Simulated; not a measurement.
Born–Oppenheimer molecular dynamics of Cl₂H₃NSi (7 atoms, charge 0, multiplicity 1). It starts from a relaxed structure.

All numbers below come from RHF/def2-SVP.

```
ensemble        : NVT, Nosé–Hoover chain
time step       : 0.25 fs
steps asked     : 250
set temperature : 300 K
thermostat      : time constant 100 fs, chain length 3 (defaults)
seed            : 960831
```

Frames 1.25 fs apart, positions in Å.

Velocities at 12.5 fs (Å/ps):

```
Si 1.23 0.11 -2.05
N -2.35 2.00 0.82
H 12.64 -0.74 -2.83
H 12.50 -15.47 -3.80
Cl 1.12 -0.85 0.66
Cl -1.51 -0.22 0.57
H -13.31 22.92 9.23
```

```xyz
7
Properties=species:S:1:pos:R:3 time_fs=12.5 energy_less_start_eV=0.098 T=149
Si -0.007 0.005 0.058
N 0.049 -0.055 1.737
H -0.705 -0.399 2.310
H 0.867 0.171 2.271
Cl 1.948 -0.020 -0.624
Cl -0.933 1.697 -0.657
H -0.546 -1.213 -0.587
7
Properties=species:S:1:pos:R:3 time_fs=13.75 energy_less_start_eV=0.079 T=178
Si -0.005 0.005 0.055
N 0.046 -0.053 1.738
H -0.689 -0.399 2.306
H 0.881 0.152 2.265
Cl 1.950 -0.021 -0.623
Cl -0.935 1.696 -0.657
H -0.567 -1.182 -0.574
7
Properties=species:S:1:pos:R:3 time_fs=15 energy_less_start_eV=0.076 T=185
Si -0.003 0.005 0.052
N 0.044 -0.050 1.740
H -0.679 -0.401 2.306
H 0.891 0.133 2.256
Cl 1.951 -0.022 -0.622
Cl -0.937 1.696 -0.656
H -0.595 -1.150 -0.560
7
Properties=species:S:1:pos:R:3 time_fs=16.25 energy_less_start_eV=0.063 T=204
Si -0.001 0.005 0.049
N 0.043 -0.048 1.742
H -0.679 -0.407 2.313
H 0.896 0.113 2.243
Cl 1.952 -0.023 -0.621
Cl -0.939 1.696 -0.655
H -0.633 -1.124 -0.549
7
Properties=species:S:1:pos:R:3 time_fs=17.5 energy_less_start_eV=0.051 T=223
Si 0.002 0.005 0.046
N 0.042 -0.045 1.743
H -0.687 -0.414 2.325
H 0.899 0.094 2.230
Cl 1.954 -0.023 -0.620
Cl -0.941 1.696 -0.655
H -0.679 -1.106 -0.543
7
Properties=species:S:1:pos:R:3 time_fs=18.75 energy_less_start_eV=0.053 T=220
Si 0.005 0.005 0.044
N 0.042 -0.042 1.744
H -0.694 -0.421 2.334
H 0.905 0.076 2.220
Cl 1.956 -0.024 -0.619
Cl -0.943 1.696 -0.654
H -0.732 -1.097 -0.540
7
Properties=species:S:1:pos:R:3 time_fs=20 energy_less_start_eV=0.064 T=203
Si 0.008 0.005 0.042
N 0.040 -0.040 1.745
H -0.694 -0.422 2.336
H 0.914 0.059 2.215
Cl 1.957 -0.025 -0.619
Cl -0.945 1.696 -0.654
H -0.787 -1.092 -0.539
7
Properties=species:S:1:pos:R:3 time_fs=21.25 energy_less_start_eV=0.087 T=169
Si 0.010 0.006 0.040
N 0.039 -0.038 1.746
H -0.686 -0.418 2.330
H 0.925 0.044 2.213
Cl 1.958 -0.025 -0.618
Cl -0.947 1.696 -0.653
H -0.837 -1.087 -0.538
7
Properties=species:S:1:pos:R:3 time_fs=22.5 energy_less_start_eV=0.123 T=114
Si 0.012 0.005 0.038
N 0.038 -0.037 1.746
H -0.676 -0.411 2.321
H 0.932 0.028 2.213
Cl 1.960 -0.026 -0.617
Cl -0.949 1.696 -0.653
H -0.877 -1.077 -0.534
7
Properties=species:S:1:pos:R:3 time_fs=23.75 energy_less_start_eV=0.148 T=74
Si 0.013 0.005 0.036
N 0.038 -0.035 1.747
H -0.672 -0.407 2.315
H 0.932 0.013 2.212
Cl 1.961 -0.026 -0.616
Cl -0.951 1.696 -0.653
H -0.904 -1.062 -0.526
7
Properties=species:S:1:pos:R:3 time_fs=25 energy_less_start_eV=0.147 T=77
Si 0.013 0.004 0.035
N 0.041 -0.034 1.746
H -0.679 -0.407 2.315
H 0.926 -0.001 2.212
Cl 1.963 -0.027 -0.615
Cl -0.952 1.696 -0.652
H -0.917 -1.042 -0.514
7
Properties=species:S:1:pos:R:3 time_fs=26.25 energy_less_start_eV=0.142 T=84
Si 0.013 0.004 0.034
N 0.044 -0.032 1.744
H -0.693 -0.409 2.318
H 0.920 -0.015 2.213
Cl 1.964 -0.028 -0.614
Cl -0.954 1.697 -0.652
H -0.915 -1.020 -0.501
```

Of the whole run (62 fs, mean temperature of the second half 162 K): The conserved energy stayed within 0.029 meV per atom of its start (net change 0.018 meV per atom), so the integration is sound. The mean temperature of the second half is 46 % below the set value. A run of 0.062 ps of so small a system gives no equilibrium averages.

The run took 6.3 min on 1 thread of Intel(R) Xeon(R) Platinum 8259CL CPU @ 2.50GHz (Skylake/Cascade Lake), with other jobs on the host, peak memory 0.17 GiB.
